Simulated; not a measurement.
Relaxation path of HP (multiplicity 5). Method: PBE/def2-TZVP, unrestricted.

SMILES: [PH]
```xyz
2

P      0.7056    -0.0138     0.0264
H     -0.7056     0.0138    -0.0264
```
Charge 0, spin multiplicity 5.

Energy above the end point at the optimiser's evaluations (trial steps that it rejected included):

(evaluation, kcal/mol): (1, 83.08); (2, 56.91); (3, 26.15); (4, 10.81); (5, 4.07); (6, 1.42); (7, 0.44); (8, 0.11); (9, 0.02); (10, 0.01); (11, 0.00); (12, 0.00)

Distances along the way (Å):

```csv
evaluation,P1–H2
1,1.41
3,2.01
5,2.80
7,3.60
9,4.37
12,4.70
```

Outcome: it ends as separated P + H (closest contact P1···H2 4.7 Å); shallow minimum of a very loose contact (lowest mode 55 cm⁻¹) (C∞v). Which piece holds the spin is not read from the run. Distances between the pieces and their soft modes are only loosely converged. At this level the state lies 74.7 kcal/mol above the end found at multiplicity 3. <S²> = 6.00.
